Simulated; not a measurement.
Basis-set extrapolation for CH5ClSi2, SMILES `ClC1[SiH2][SiH2]1` (PBE0-D4/def2-TZVP geometry, frozen core). Multiplicity 1, RHF reference.

```tsv
	def2-TZVPP	def2-QZVPP
HF	-1078.112011	-1078.144255
MP2 correlation	-0.606074	-0.654230
CCSD(T) correlation	-0.693223	not run
```

Energies in hartree. Use E(X) = E(∞) + A·exp(−7.88·√X) for Hartree–Fock and E(X) = E(∞) + B·X^(−2.97) for correlation, with X = 3 and 4, and add CCSD(T) minus MP2 of the smaller set to the MP2 limit.

Task: What is the CCSD(T) energy at the basis-set limit?

Result: HF limit: -1078.144255 + (-0.032244) × 0.13774 = -1078.14870. MP2 limit: -0.654230 + (-0.048156) × 0.74074 = -0.68990. Higher-order term: -0.693223 − (-0.606074) = -0.08715. Total: -1078.92575 hartree, 316.4 kJ/mol below CCSD(T)/def2-TZVPP.

Wall times of runs on this molecule (9 atoms): PBE0-D4/def2-TZVPP single point, 5 s; PBE0-D4/def2-TZVP vibrational analysis, 2.9 min. They ran on 2 threads of Arm Neoverse V1. The hosts were shared, so the times are rough. The program was a development build.
